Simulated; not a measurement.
Species: Pt3+. Configuration: [Xe] 4f14 5d7. Calculated with a radial shooting solver on a logarithmic mesh with Libxc functionals: Dirac Kohn-Sham, BP86, spin-unpolarised, spherical densities, point nucleus; open shells are shared between the two j in proportion to 2j + 1.

Unscreened Slater integrals over Kohn-Sham orbitals (hartree). Large and small components are both included.

| integral | value |
|---|---|
| F0(5d5/2,5d5/2) | 0.59988 |
| F2(5d5/2,5d5/2) | 0.31363 |
| F4(5d5/2,5d5/2) | 0.20835 |
| F0(5d5/2,5d3/2) | 0.60871 |
| F2(5d5/2,5d3/2) | 0.31799 |
| G2(5d5/2,5d3/2) | 0.31759 |
| G4(5d5/2,5d3/2) | 0.21106 |
| F0(5d5/2,5p3/2) | 0.67758 |
| F2(5d5/2,5p3/2) | 0.33887 |
| G1(5d5/2,5p3/2) | 0.41102 |
| G3(5d5/2,5p3/2) | 0.25466 |
| F0(5d5/2,5p1/2) | 0.69568 |
| G3(5d5/2,5p1/2) | 0.23340 |
| F0(5d3/2,5d3/2) | 0.61803 |
| F2(5d3/2,5d3/2) | 0.32307 |
| F0(5d3/2,5p3/2) | 0.69110 |
| F2(5d3/2,5p3/2) | 0.35006 |
| G1(5d3/2,5p3/2) | 0.43117 |
| G3(5d3/2,5p3/2) | 0.26716 |
| F0(5d3/2,5p1/2) | 0.71066 |
| G1(5d3/2,5p1/2) | 0.40002 |
| F0(5p3/2,5p3/2) | 0.80229 |
| F2(5p3/2,5p3/2) | 0.43271 |
| F0(5p3/2,5p1/2) | 0.83585 |
| G2(5p3/2,5p1/2) | 0.43943 |
| F0(5p1/2,5p1/2) | 0.87573 |

The calculation behind this needed 0.24 s (wall time) on one thread (processor not recorded).
